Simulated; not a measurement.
A set of 12 reactions (redistribution), with CCSD(T)/CBS values in kJ/mol:

| reaction | ΔE |
| --- | --- |
| `C[SiH2]CB(F)F` + `C[S][GeH3]` → `CSB(F)F` + `C[SiH2][CH2][GeH3]` | 8.9 |
| `C[O][SnH2][F]` + `C[CH2][Ga]([F])[SH]` → `C[O][SnH2][SH]` + `C[CH2][Ga]([F])[F]` | 8.3 |
| `CB[CH2][GaH2]` + `P[SiH2][SeH]` → `P[SiH2][GaH2]` + `CBC[SeH]` | 91.2 |
| `NB[SiH2][SeH]` + `B[SiH](F)C=C` → `C=C[SiH2]BN` + `B[SiH](F)[SeH]` | -10.6 |
| `CN[SiH2]F` + `[CH3][AlH][CH3]` → `CN[SiH3]` + `[CH3][AlH][CH2]F` | 281.5 |
| `O[SiH2][GeH2][OH]` + `C[SiH]1[CH2][SnH2]1` → `C[SiH2][GeH2][OH]` + `O[SiH]1[CH2][SnH2]1` | -4.3 |
| `CN[SiH2]F` + `O[Si](O)(O)[O][AlH2]` → `O[Si](O)(O)O[SiH2]F` + `C[NH][AlH2]` | 10.5 |
| `O[SiH](F)[Si](O)(O)O` + `F[SiH2][SeH]` → `O[SiH](F)[SiH2]F` + `O[Si](O)(O)[SeH]` | 5.7 |
| `C[O][GeH]([CH3])[SeH]` + `CC(C)(C)N[Si](F)(F)F` → `C[O][GeH]([CH3])[NH]C(C)(C)C` + `F[Si](F)(F)[SeH]` | 70.5 |
| `CC[Si]CC` + `C#[C][AlH][CH3]` → `CC[Si]C` + `C#[C][AlH][CH2]C` | 4.1 |
| `O[SiH2][GeH2][OH]` + `C[Te][SiH](O)F` → `C[Te][SiH2]O` + `[OH][GeH2][SiH](O)F` | 0.4 |
| `CC[Si]CC` + `[OH][InH2]` → `CC[SiH]` + `CC[O][InH2]` | 81.5 |

Isolated molecules relaxed with PBE0-D4/def2-TZVP; ΔE leaves out vibrations. CCSD(T)/CBS is the MP2 limit (def2-TZVPP, def2-QZVPP) plus CCSD(T) − MP2 in def2-TZVPP, frozen cores. This one scheme is used for every species. DFT in def2-TZVPP. B3LYP here is the variant with VWN-RPA as its local correlation; programs differ in this. Elements past krypton have def2 core potentials. For Ga, Ge, In, Se, Sn, Te outer-core shells are correlated without core-valence functions, which leaves a few kJ/mol of doubt a bond. Scalar relativity is left out up to krypton. Each species was taken in one conformer, which may not be the lowest. Close contacts that the SMILES don't draw, and that count in the energies: Se···B 2.35 Å in `CBC[SeH]`; Se···B 2.25 Å in `B[SiH](F)[SeH]`.

Give the mean, mean absolute and largest difference (level minus CCSD(T)/CBS, kJ/mol) for: PBE-D4, r2SCAN-D4, PBE0-D4, B3LYP-D4, ωB97X-V, PBE, r2SCAN, B3LYP, MP2/def2-TZVPP, CCSD/def2-TZVPP, CCSD(T)/def2-TZVPP, HF/def2-QZVPP, HF/CBS(def2), CCSD/CBS(def2). (Estimate.)

The calculation gave: 
```csv
level,mean,mean absolute,largest
PBE-D4,-6.1,6.6,-27.3
r2SCAN-D4,-2.1,3.9,-14.0
PBE0-D4,-3.1,4.6,-14.7
B3LYP-D4,-1.3,3.7,-12.6
ωB97X-V,-1.3,2.9,-12.8
PBE,-6.2,7.1,-26.1
r2SCAN,-2.2,4.1,-14.0
B3LYP,-1.4,4.9,-13.0
MP2/def2-TZVPP,-0.4,3.3,-9.8
CCSD/def2-TZVPP,-0.8,2.7,7.6
CCSD(T)/def2-TZVPP,-2.1,2.2,-7.4
HF/def2-QZVPP,5.8,12.5,58.1
HF/CBS(def2),5.8,12.5,58.1
CCSD/CBS(def2),1.3,2.0,9.8
```

The largest T1 diagnostic in the set is 0.017, for `[OH][InH2]` (customary mark 0.02).

CCSD(T)/CBS is a level of theory with its own doubt, and the functionals carry their triple-zeta basis error, so these figures describe this set and don't rank the functionals.

Wall times of runs on species here (5 to 26 atoms): PBE-D4/def2-TZVPP single point (45 runs), 1 to 14 s each on 2 to 6 threads, plus one NVIDIA H100 GPU for 7 of the runs; B3LYP-D4/def2-TZVPP single point (45 runs), 1.2 to 14 s each on 2 to 6 threads, plus one NVIDIA H100 GPU for 7 of the runs; CCSD(T)/def2-QZVPP single point (2 runs), 5 to 7.5 s each on one NVIDIA H100 GPU, with 2 threads; wB97X-V/def2-TZVPP single point (45 runs), 2.6 to 20 s each on 2 to 6 threads, plus one NVIDIA H100 GPU for 7 of the runs; PBE0-D4/def2-TZVP relaxation (45 runs), 7.5 s to 4 min each on 2 to 6 threads, plus one NVIDIA H100 GPU for 9 of the runs; PBE0-D4/def2-TZVP vibrational analysis (27 runs), 24 s to 6 min each on 2 to 4 threads, plus one NVIDIA H100 GPU for one of the runs. They ran on various AMD EPYC, Arm Neoverse and Intel Xeon processors (where recorded). Some hosts and some GPUs were shared, and the program was a development build.
